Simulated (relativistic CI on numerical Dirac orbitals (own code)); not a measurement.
## Level scheme of At14+

These numbers are calculated, not measured: Dirac-Coulomb-Breit CI, KLI orbitals optimised for each configuration, model QED, unscaled Slater integrals (own radial code, finite nucleus).

Configurations in the expansion (outside the closed core [Kr] 4d10): 4f¹⁴5s²5p⁶5d³, 4f¹⁴5s²5p⁶5d²5f, 4f¹⁴5s²5p⁵5d⁴, 4f¹⁴5s²5p⁶5d²6s, 4f¹⁴5s²5p⁶5d²6p, 4f¹⁴5s²5p⁶5d²5g, 4f¹⁴5s5p⁶5d⁴, 4f¹⁴5s²5p⁵5d³5f, 4f¹⁴5s²5p⁶5d5f6s, 4f¹⁴5s²5p⁶5d6s6p, 4f¹⁴5s²5p⁶5d²6d, 4f¹⁴5s²5p⁵5d³5g, 4f¹⁴5s²5p⁶5d²7s, 4f¹⁴5s5p⁶5d³5f, 4f¹⁴5s²5p⁵5d³6s, 4f¹⁴5s²5p⁶5d²7p, 4f¹⁴5s²5p⁶5d²6f, 4f¹⁴5s²5p⁶5d5f5g, 4f¹⁴5s²5p⁶5d²7d, 4f¹⁴5s²5p⁶5d5g6p, 4f¹³5s²5p⁶5d⁴, 4f¹⁴5s²5p⁶5d²8s, 4f¹⁴5s²5p⁶5d²8p, 4f¹⁴5s²5p⁶5d5f², 4f¹⁴5s²5p⁶5f³, 4f¹⁴5s²5p⁶5f²6s, 4f¹⁴5s²5p⁶5f²6p, 4f¹⁴5s²5p⁶5f²5g, 4f¹⁴5s²5p⁶5d6s², 4f¹⁴5s²5p⁶5f6s², 4f¹⁴5s²5p⁶6s²6p, 4f¹⁴5s²5p⁶5g6s², 4f¹⁴5s²5p⁶5d5f6p, 4f¹⁴5s²5p⁶5f6s6p, 4f¹⁴5s²5p⁶5f6p², 4f¹⁴5s²5p⁶5f5g6p, 4f¹⁴5s²5p⁶5d6p², 4f¹⁴5s²5p⁶6s6p², 4f¹⁴5s²5p⁶6p³, 4f¹⁴5s²5p⁶5g6p², 4f¹⁴5s²5p⁶5d5g², 4f¹⁴5s²5p⁶5f5g², 4f¹⁴5s²5p⁶5g²6s, 4f¹⁴5s²5p⁶5g²6p, 4f¹⁴5s²5p⁶5g³, 4f¹⁴5p⁶5d⁵, 4f¹⁴5p⁵5d⁶, 4f¹⁴5s²5p⁶5d5g6s, 4f¹⁴5s²5p⁶5f5g6s, 4f¹⁴5s²5p⁶5g6s6p, 4f¹⁴5s5p⁶5d²6s², 4f¹⁴5s5p⁶5d5f6s², 4f¹⁴5s5p⁶5d6s²6p, 4f¹⁴5s5p⁶5d5g6s². Double excitations out of closed p, d and f shells are left out; levels of such configurations are missing from the list, as are those of other unlisted configurations, and high levels can miss mixing partners. These lack a partner that the ground configuration has and come out too high: 4f¹⁴5s²5p⁵5d³5f, 4f¹⁴5s²5p⁶5d²6d, 4f¹⁴5s²5p⁵5d³5g, 4f¹⁴5s²5p⁶5d²7s, 4f¹⁴5s5p⁶5d³5f.

The lowest level is 4f¹⁴5s²5p⁶5d³ ⁴F3/2, with 62 % of that term; Hund's rules for 4f¹⁴5s²5p⁶5d³ give ⁴F with J = 3/2, in agreement.

| No. | Configuration | Term | J | E (cm⁻¹) | % | Landé g | jj configuration (%) |
| --- | --- | --- | --- | --- | --- | --- | --- |
| 1 | 4f¹⁴5s²5p⁶5d³ | ⁴F | 3/2 | 0 | 62 | 0.610 | 5d3/2^3 (90) |
| 2 | 4f¹⁴5s²5p⁶5d³ | ⁴F | 5/2 | 30164 | 88 | 1.047 | 5d3/2^2 5d5/2 (95) |
| 3 | 4f¹⁴5s²5p⁶5d³ | ⁴P | 3/2 | 41400 | 42 | 1.278 | 5d3/2^2 5d5/2 (92) |
| 4 | 4f¹⁴5s²5p⁶5d³ | ⁴F | 7/2 | 43415 | 54 | 1.101 | 5d3/2^2 5d5/2 (84) |
| 5 | 4f¹⁴5s²5p⁶5d³ | ²G | 9/2 | 46597 | 42 | 1.087 | 5d3/2^2 5d5/2 (94) |
| 6 | 4f¹⁴5s²5p⁶5d³ | ⁴P | 1/2 | 48052 | 64 | 1.956 | 5d3/2^2 5d5/2 (97) |
| 7 | 4f¹⁴5s²5p⁶5d³ | ⁴P | 5/2 | 73076 | 70 | 1.446 | 5d3/2^2 5d5/2 (66) |
| 8 | 4f¹⁴5s²5p⁶5d³ | ²G | 7/2 | 76171 | 51 | 1.053 | 5d3/2 5d5/2^2 (89) |
| 9 | 4f¹⁴5s²5p⁶5d³ | ⁴F | 9/2 | 80802 | 53 | 1.136 | 5d3/2 5d5/2^2 (88) |
| 10 | 4f¹⁴5s²5p⁶5d³ | ²D | 3/2 | 88620 | 41 | 1.156 | 5d3/2 5d5/2^2 (97) |
| 11 | 4f¹⁴5s²5p⁶5d³ | ²P | 1/2 | 92472 | 64 | 1.378 | 5d3/2 5d5/2^2 (97) |
| 12 | 4f¹⁴5s²5p⁶5d³ | ²H | 11/2 | 95777 | 99 | 1.090 | 5d3/2 5d5/2^2 (99) |
| 13 | 4f¹⁴5s²5p⁶5d³ | ²D | 5/2 | 99621 | 67 | 1.149 | 5d3/2 5d5/2^2 (67) |
| 14 | 4f¹⁴5s²5p⁶5d³ | ²F | 5/2 | 105367 | 51 | 1.079 | 5d3/2 5d5/2^2 (91) |
| 15 | 4f¹⁴5s²5p⁶5d³ | ²F | 7/2 | 109696 | 86 | 1.114 | 5d3/2 5d5/2^2 (94) |
| 16 | 4f¹⁴5s²5p⁶5d³ | ²G | 9/2 | 124940 | 56 | 1.128 | 5d5/2^3 (92) |
| 17 | 4f¹⁴5s²5p⁶5d³ | ²P | 3/2 | 129133 | 48 | 1.124 | 5d5/2^3 (51) |
| 18 | 4f¹⁴5s²5p⁶5d³ | ²D | 3/2 | 153117 | 85 | 0.893 | 5d3/2 5d5/2^2 (51) |
| 19 | 4f¹⁴5s²5p⁶5d³ | ²D | 5/2 | 165137 | 70 | 1.160 | 5d5/2^3 (86) |
| 20 | 5d²(3F)6s | ⁴F | 3/2 | 549206 | 83 | 0.474 | 5d3/2^2 6s (96) |
| 21 | 5d²(3F)6s | ⁴F | 5/2 | 554148 | 49 | 1.022 | 5d3/2^2 6s (95) |
| 22 | 5d²(3P)6s | ⁴P | 1/2 | 580876 | 67 | 2.269 | 5d3/2^2 6s (91) |
| 23 | 5d²(3F)6s | ⁴F | 7/2 | 589172 | 87 | 1.224 | 5d3/2 5d5/2 6s (98) |
| 24 | 5d²(3F)6s | ⁴F | 5/2 | 593758 | 48 | 0.985 | 5d3/2 5d5/2 6s (96) |
| 25 | 5d²(3P)6s | ⁴P | 3/2 | 605466 | 77 | 1.502 | 5d3/2 5d5/2 6s (98) |
| 26 | 5d²(3P)6s | ⁴P | 5/2 | 605480 | 50 | 1.316 | 5d3/2 5d5/2 6s (99) |
| 27 | 5d²(3F)6s | ⁴F | 9/2 | 607001 | 59 | 1.242 | 5d3/2 5d5/2 6s (83) |
| 28 | 5p⁵5d⁴(3P) | ⁴P° | 3/2 | 608075 | 21 | 1.650 | 5p3/2^3 5d3/2^4 (78) |
| 29 | 5d²(3P)6s | ²P | 3/2 | 612437 | 44 | 1.163 | 5d3/2 5d5/2 6s (94) |
| 30 | 5d²(1G)6s | ²G | 7/2 | 613946 | 57 | 1.000 | 5d3/2 5d5/2 6s (94) |
| 31 | 5d²(3P)6s | ²P | 1/2 | 617233 | 77 | 1.101 | 5d3/2 5d5/2 6s (96) |
| 32 | 5p⁵5d⁴(5D) | ⁶D° | 5/2 | 624154 | 44 | 1.575 | 5p3/2^3 5d3/2^3 5d5/2 (80) |
| 33 | 5p⁵5d⁴(5D) | ⁶D° | 7/2 | 632122 | 49 | 1.476 | 5p3/2^3 5d3/2^3 5d5/2 (54) |
| 34 | 5p⁵5d⁴(5D) | ⁶D° | 9/2 | 637744 | 37 | 1.390 | 5p3/2^3 5d3/2^3 5d5/2 (59) |
| 35 | 5p⁵5d⁴(5D) | ⁶D° | 1/2 | 640031 | 37 | 2.204 | 5p3/2^3 5d3/2^3 5d5/2 (84) |
| 36 | 5d²(1G)6s | ²G | 9/2 | 642412 | 59 | 1.201 | 5d5/2^2 6s (83) |
| 37 | 5p⁵5d⁴(5D) | ⁴F° | 3/2 | 648148 | 26 | 1.190 | 5p3/2^3 5d3/2^3 5d5/2 (79) |
| 38 | 5d²(3F)6s | ²F | 7/2 | 648647 | 48 | 1.043 | 5d5/2^2 6s (93) |
| 39 | 5d²(1D)6s | ²D | 5/2 | 650466 | 50 | 1.359 | 5d5/2^2 6s (99) |
| 40 | 5p⁵5d⁴(3F) | ⁴G° | 11/2 | 654273 | 37 | 1.273 | 5p3/2^3 5d3/2^3 5d5/2 (75) |
| 41 | 5p⁵5d⁴(1G) | ²G° | 7/2 | 655830 | 23 | 1.068 | 5p3/2^3 5d3/2^3 5d5/2 (85) |
| 42 | 5d²(3P)6s | ²P | 3/2 | 657001 | 53 | 1.123 | 5d5/2^2 6s (96) |
| 43 | 5p⁵5d⁴(3F) | ⁴D° | 3/2 | 661031 | 24 | 1.578 | 5p3/2^3 5d3/2^3 5d5/2 (64) |
| 44 | 5p⁵5d⁴(5D) | ⁴F° | 5/2 | 663429 | 33 | 1.042 | 5p3/2^3 5d3/2^3 5d5/2 (79) |
| 45 | 5p⁵5d⁴(3F) | ⁴D° | 5/2 | 668763 | 30 | 1.261 | 5p3/2^3 5d3/2^3 5d5/2 (60) |
| 46 | 5p⁵5d⁴(3H) | ⁴H° | 9/2 | 669474 | 24 | 1.178 | 5p3/2^3 5d3/2^2 5d5/2^2 (52) |
| 47 | 5p⁵5d⁴(3F) | ⁴F° | 7/2 | 673838 | 26 | 1.203 | 5p3/2^3 5d3/2^2 5d5/2^2 (57) |
| 48 | 5p⁵5d⁴(3H) | ⁴G° | 5/2 | 675143 | 34 | 0.904 | 5p3/2^3 5d3/2^2 5d5/2^2 (37) |
| 49 | 5p⁵5d⁴(3G) | ⁴F° | 3/2 | 675662 | 22 | 1.451 | 5p3/2^3 5d3/2^2 5d5/2^2 (74) |
| 50 | 5p⁵5d⁴(3F) | ⁴D° | 1/2 | 678134 | 46 | 1.013 | 5p3/2^3 5d3/2^2 5d5/2^2 (90) |
| 51 | 5p⁵5d⁴(5D) | ⁴F° | 9/2 | 678838 | 29 | 1.263 | 5p3/2^3 5d3/2^3 5d5/2 (54) |
| 52 | 5p⁵5d⁴(5D) | ⁴F° | 7/2 | 679274 | 34 | 1.319 | 5p3/2^3 5d3/2^3 5d5/2 (45) |
| 53 | 5p⁵5d⁴(3H) | ⁴H° | 11/2 | 681237 | 33 | 1.184 | 5p3/2^3 5d3/2^2 5d5/2^2 (80) |
| 54 | 5p⁵5d⁴(3D) | ⁴D° | 7/2 | 685518 | 38 | 1.177 | 5p3/2^3 5d3/2^2 5d5/2^2 (80) |
| 55 | 5p⁵5d⁴(3D) | ⁴D° | 5/2 | 688141 | 39 | 1.314 | 5p3/2^3 5d3/2^2 5d5/2^2 (76) |
| 56 | 5d²(1S)6s | ²S | 1/2 | 688498 | 80 | 1.965 | 5d5/2^2 6s (94) |
| 57 | 5p⁵5d⁴(3D) | ⁴P° | 3/2 | 689253 | 31 | 1.357 | 5p3/2^3 5d3/2^2 5d5/2^2 (80) |
| 58 | 5p⁵5d⁴(3G) | ⁴H° | 13/2 | 690558 | 52 | 1.168 | 5p3/2^3 5d3/2^2 5d5/2^2 (93) |
| 59 | 5p⁵5d⁴(3H) | ⁴G° | 9/2 | 690911 | 22 | 1.140 | 5p3/2^3 5d3/2^2 5d5/2^2 (77) |
| 60 | 5p⁵5d⁴(3F) | ⁴F° | 5/2 | 692019 | 32 | 1.095 | 5p3/2^3 5d3/2^2 5d5/2^2 (62) |
| 61 | 5p⁵5d⁴(3F) | ⁴G° | 11/2 | 693180 | 32 | 1.213 | 5p3/2^3 5d3/2^2 5d5/2^2 (75) |
| 62 | 5p⁵5d⁴(3H) | ⁴G° | 7/2 | 693762 | 31 | 1.023 | 5p3/2^3 5d3/2^2 5d5/2^2 (79) |
| 63 | 4f¹⁴5s²5p⁵5d⁴ | ⁴D° | 1/2 | 695984 | 18 | 1.094 | 5p3/2^3 5d3/2^3 5d5/2 (52) |
| 64 | 5p⁵5d⁴(3G) | ⁴F° | 3/2 | 696557 | 21 | 0.840 | 5p3/2^3 5d3/2^3 5d5/2 (39) |
| 65 | 5p⁵5d⁴(3D) | ⁴P° | 5/2 | 697653 | 29 | 1.261 | 5p3/2^3 5d3/2^2 5d5/2^2 (70) |
| 66 | 5p⁵5d⁴(3H) | ²G° | 9/2 | 698222 | 33 | 1.076 | 5p3/2^3 5d3/2^2 5d5/2^2 (84) |
| 67 | 5p⁵5d⁴(3H) | ⁴I° | 15/2 | 699294 | 65 | 1.154 | 5p3/2^3 5d3/2^2 5d5/2^2 (92) |
| 68 | 5p⁵5d⁴(3P) | ⁴D° | 7/2 | 703006 | 29 | 1.167 | 5p3/2^3 5d3/2^2 5d5/2^2 (62) |
| 69 | 5d²(3F)6p | ⁴G° | 5/2 | 703286 | 50 | 0.757 | 5d3/2^2 6p1/2 (87) |
| 70 | 5p⁵5d⁴(1G) | ²H° | 11/2 | 703980 | 38 | 1.084 | 5p3/2^3 5d3/2^2 5d5/2^2 (76) |

Energies count from the lowest computed level; ° marks odd parity. Percentages are summed over parent terms; the parents shown are those of the largest component, closed shells are left out there. Filled j subshells are mostly left out of the jj labels.

The mean weight of the leading LS term, summed over parents, in these 70 levels is 48 %, and that of the leading jj configuration (from the same eigenvectors) 80 %, so jj coupling describes them better and the LS labels are nominal.

At this charge energies of transitions that change n are usually good to better than 1 %, and those within a shell (Δn = 0) to a few per cent. Terms inside the open d or f shell come out 10 to 20 % too wide with unscaled integrals. Levels and lines within the n = 5 or 6 shells can be off by up to 10 % or somewhat more, and those that change n by about 2 %, since core polarisation is missing.

LS names give the leading component of a level, which can be under half, so a name can repeat, a term be missing and a line seem to break the LS rules.

Time and hardware: the run behind this took 22 s of wall time on one thread of Intel Xeon Platinum 8259CL (Skylake/Cascade Lake). The host was shared with other jobs.
